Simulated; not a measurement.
These are frozen-core CCSD(T)/cc-pVQZ // B3LYP-D3(BJ)/def2-TZVP values and carry that method's errors. The geometry is that of the parent before the electron was removed.

Input:
```yaml
crystal:
  periodic: [false, false, false]
  atoms:
    - { symbol: B, position_ang: [1.353246, -0.019343, 0.008386] }
    - { symbol: C, position_ang: [-0.000037, -0.00094, 0.004671] }
    - { symbol: B, position_ang: [-1.353262, 0.019005, -0.0066] }
    - { symbol: H, position_ang: [2.521303, -0.035056, 0.010727] }
    - { symbol: H, position_ang: [-2.521251, 0.036334, -0.017184] }
basis:
  gaussian: { orbitals: cc-pVQZ }
correlation:
  method: ccsd_t
total_charge: 1
magnetization:
  spin_polarized: true
  initial_magnetization: 1
```

Output:

```
WARN dft: RAYON_NUM_THREADS=2 ignored (pool sized by the plan → 2); use --threads N
Functional definition: HF
1336 factors; integrals over basis functions are off by at most 1.0e-3 eV
mean field evaluation 1: about -2392.4144 eV, gradient 2.6e1 eV
mean field evaluation 2: about -2392.4147 eV, gradient 2.6e1 eV
mean field evaluation 4: about -2395.7196 eV, gradient 1.8e0 eV
mean field evaluation 8: about -2395.7449 eV, gradient 9.9e-4 eV
mean field evaluation 16: about -2395.7446 eV, gradient 2.1e-1 eV
mean field evaluation 32: about -2395.7449 eV, gradient 3.0e-6 eV
mean field evaluation 64: about -2395.7388 eV, gradient 1.0e0 eV
mean field evaluation 96: about -2395.7451 eV, gradient 7.4e-2 eV
mean field evaluation 128: about -2395.7449 eV, gradient 2.1e-3 eV
mean field evaluation 160: about -2395.7449 eV, gradient 1.5e-2 eV
mean field evaluation 192: about -2390.8183 eV, gradient 4.0e0 eV
mean field -2395.74489502 eV, -88.0420009979 hartree, gradient 2.6e-10 eV, S^2 0.755936; 5 other end points of the search recorded, 0 dependent functions left out
3 core orbitals not correlated
reference -2395.74489502 eV, -88.0420009979 hartree; 6, 5 occupied and 216, 217 virtual orbitals, 1336 factors
second order -7.67897390 eV of doubles, -0.00000000 eV of singles
cycle   1  -8.11847392 eV  change   -4.4e-1 eV  update   6.5e-2
cycle   2  -8.36298150 eV  change   -2.4e-1 eV  update   2.1e-2
cycle   3  -8.40623972 eV  change   -4.3e-2 eV  update   9.4e-3
cycle   4  -8.40168140 eV  change    4.6e-3 eV  update   2.4e-3
cycle   5  -8.40152442 eV  change    1.6e-4 eV  update   8.3e-4
cycle   6  -8.40144086 eV  change    8.4e-5 eV  update   2.8e-4
cycle   7  -8.40147574 eV  change   -3.5e-5 eV  update   8.9e-5
cycle   8  -8.40151965 eV  change   -4.4e-5 eV  update   3.5e-5
cycle   9  -8.40152215 eV  change   -2.5e-6 eV  update   1.2e-5
perturbative correction -0.37725272 eV, -0.0138637818 hartree
Total energy: -2404.52366989 eV, -88.3646150239 hartree
```

Cost: around 20 core-minutes (rough).
